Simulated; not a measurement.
The hassium anion Hs- inside a hard spherical wall (all orbitals vanish at R), configuration held at [Rn] 5f14 6d7 7s2 and not refilled when levels cross. All-electron calculation, scalar-relativistic Kohn-Sham, LDA (Slater exchange, Perdew-Wang correlation), spin-polarised, spherical densities, finite nucleus; open shells are filled with parallel spins first (spin-orbit coupling, left out, can overturn this in heavy ions); Fermi nuclear charge, rms radius 5.97 fm (estimated from 0.836 A^(1/3) + 0.57 fm). Program: a radial shooting solver on a logarithmic mesh with Libxc functionals. Eigenvalues in eV for spin up, with the zero of energy where the potential of the charges vanishes at infinity; a dash marks a level that is unbound or too diffuse for the functional's potential to be trusted. A positive occupied level is held by the wall or, in an anion where self-interaction has pushed it up, behind a barrier. The pressure on the wall is -dE/dV.

R (bohr)  E (hartree)  kinetic (hartree)    e(6p)    e(5f)   e(7s)   e(6d)  e(7p, empty)  e(7d, empty)  pressure (GPa)
20        -42505.1907          54564.972  -40.576  -35.762  -2.090   0.862         2.164         2.570         0.00129
12        -42505.1890          54564.962  -40.116  -35.313  -1.724   1.280         3.362         5.302         0.00890
10        -42505.1868          54564.971  -39.917  -35.114  -1.577   1.455         3.839         6.835          0.0476
7         -42505.1576          54565.135  -38.734  -33.907  -0.679   2.490         5.855        12.352            1.43
6         -42505.1040          54565.420  -37.444  -32.568   0.369   3.620         7.813        16.833            5.76
5         -42504.9342          54566.242  -34.742  -29.703   2.816   6.036        12.039        25.361            27.6
3.5       -42503.4553          54572.394  -23.691  -17.367  16.855  17.329        34.632        62.586             476
3         -42501.4680          54580.344  -15.335   -7.694  31.728  27.385        57.259        94.815            1570
2         -42479.1627          54667.007   36.740   46.129  153.37  97.322        219.12        295.15           35800
1.5       -42407.1807          54924.152   158.55   139.47  433.57  256.95        553.70        671.66          305000

Cost: 10 timed runs behind this took 0.42 to 0.77 s of wall time each (median 0.47 s), on one thread (processor not recorded).
